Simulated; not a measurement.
Isomers of CH$_{3}$FOSi, relaxed with PBE0-D4/def2-TZVP; electronic energies, one conformer each and not always the lowest. Functionals use def2-TZVPP; CBS adds triple-zeta CCSD(T) − MP2 to the MP2 limit of def2-TZVPP and def2-QZVPP.

Question: Order them by energy at frozen-core CCSD(T)/CBS, lowest first. (An estimate is asked.)
A. `O=C[SiH2]F`
B. `CO[Si]F`
C. `FC1O[SiH2]1`
D. `F[SiH]1CO1`

Answer: B (0.0 kcal/mol), D (14.6 kcal/mol), A (25.6 kcal/mol), C (65.2 kcal/mol).

Question: How do HF/CBS(def2), B3LYP, PBE0-D4, ωB97M-V place them (kcal/mol, against `CO[Si]F`)? (Estimate.)

Answer: the program gave:
| isomer | HF/CBS(def2) | B3LYP | PBE0-D4 | ωB97M-V |
| --- | --- | --- | --- | --- |
| `F[SiH]1CO1` | 18.1 | 17.7 | 13.8 | 17.3 |
| `FC1O[SiH2]1` | 69.3 | 65.5 | 60.3 | 65.8 |
| `O=C[SiH2]F` | 22.0 | 25.8 | 25.7 | 28.6 |

B3LYP here is the variant with VWN-RPA as its local correlation; programs differ in this.

Wall-clock times of runs on species here: PBE0-D4/def2-TZVP vibrational analysis (4 runs), 46 to 78 s each. They ran on 2 threads of various AMD EPYC and Arm Neoverse processors (where recorded). Some shared hosts; development build.
